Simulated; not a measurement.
Results of a calculation; reference values are marked as such.
Species: Mc. Configuration: [Rn] 5f14 6d10 7s2 7p3 (a chosen configuration; the ground configuration is not known).

Code: a radial shooting solver on a logarithmic mesh with Libxc functionals. Model: scalar-relativistic Kohn-Sham, r2SCAN, spin-polarised, spherical densities, finite nucleus; open shells are filled with parallel spins first (spin-orbit coupling, left out, can overturn this in heavy ions); meta-GGA in the generalised Kohn-Sham scheme; Fermi nuclear charge, rms radius 6.1 fm (estimated from 0.836 A^(1/3) + 0.57 fm).

Energy parts (eV):
total: -1372359.18
kinetic: 1862591.43
electron-nucleus: -3698570.27
Hartree: 483148.52
exchange-correlation: -19528.86

Orbitals (lengths in bohr, moments of r in powers of bohr; r(max) is where P^2 peaks):
\begin{tabular}{lrrrr}
orbital & occ. & eigenvalue (eV) & <r^4> & r(max) \\ \hline
1s up & 1 & -207056.2 & 5.219e-08 & 0.004875 \\
1s down & 1 & -207056.2 & 5.219e-08 & 0.004875 \\
2s up & 1 & -42784.81 & 6.219e-06 & 0.03245 \\
2s down & 1 & -42784.80 & 6.219e-06 & 0.03245 \\
2p up & 3 & -31479.83 & 8.056e-06 & 0.03069 \\
2p down & 3 & -31479.81 & 8.056e-06 & 0.03069 \\
3s up & 1 & -11569.65 & 0.0002231 & 0.09454 \\
3s down & 1 & -11569.64 & 0.0002231 & 0.09454 \\
3p up & 3 & -8560.280 & 0.0003486 & 0.1041 \\
3p down & 3 & -8560.269 & 0.0003486 & 0.1041 \\
3d up & 5 & -6832.963 & 0.0002852 & 0.08667 \\
3d down & 5 & -6832.954 & 0.0002852 & 0.08667 \\
4s up & 1 & -3365.221 & 0.004143 & 0.2100 \\
4s down & 1 & -3365.201 & 0.004143 & 0.2100 \\
4p up & 3 & -2391.502 & 0.006991 & 0.2374 \\
4p down & 3 & -2391.484 & 0.006991 & 0.2374 \\
4d up & 5 & -1732.558 & 0.008557 & 0.2405 \\
4d down & 5 & -1732.538 & 0.008557 & 0.2405 \\
4f up & 7 & -1135.745 & 0.007661 & 0.2025 \\
4f down & 7 & -1135.726 & 0.007660 & 0.2025 \\
5s up & 1 & -901.8481 & 0.05938 & 0.4181 \\
5s down & 1 & -901.7905 & 0.05938 & 0.4181 \\
5p up & 3 & -577.9659 & 0.1108 & 0.4821 \\
5p down & 3 & -577.9241 & 0.1108 & 0.4821 \\
5d up & 5 & -334.8490 & 0.1861 & 0.5288 \\
5d down & 5 & -334.8007 & 0.1860 & 0.5288 \\
5f up & 7 & -113.3562 & 0.4027 & 0.5761 \\
5f down & 7 & -113.2862 & 0.4027 & 0.5761 \\
6s up & 1 & -178.5060 & 0.9658 & 0.8191 \\
6s down & 1 & -178.3651 & 0.9681 & 0.8191 \\
6p up & 3 & -87.5093 & 2.446 & 0.9950 \\
6p down & 3 & -87.4757 & 2.437 & 0.9956 \\
6d up & 5 & -22.2407 & 10.50 & 1.252 \\
6d down & 5 & -21.9562 & 9.339 & 1.250 \\
7s up & 1 & -19.4748 & 37.22 & 1.827 \\
7s down & 1 & -17.9773 & 30.83 & 1.792 \\
7p up & 3 & -5.1372 & 222.8 & 2.653 \\
\end{tabular}

The highest occupied level is 7p up at -5.137 eV. Summed over all electrons, <r^2> = 93.91 bohr^2, which gives a Langevin (diamagnetic) susceptibility term of -74.4 x 10^-6 cm^3/mol. The electron density at the nucleus is 5.382e+07 e/bohr^3 (large components only). The density falls to 0.001 e/bohr^3 at r = 4.87 bohr. The spin density at the nucleus is -359.1 e/bohr^3 (1s -7.5, 2s 4.7, 3s 3.4, 4s 1.5, 5s 3.4, 6s 9.3, 7s -373.9). Spin moment in Bohr magnetons: 3.

Run time: the calculation behind this took 0.33 s on one thread (processor not recorded).
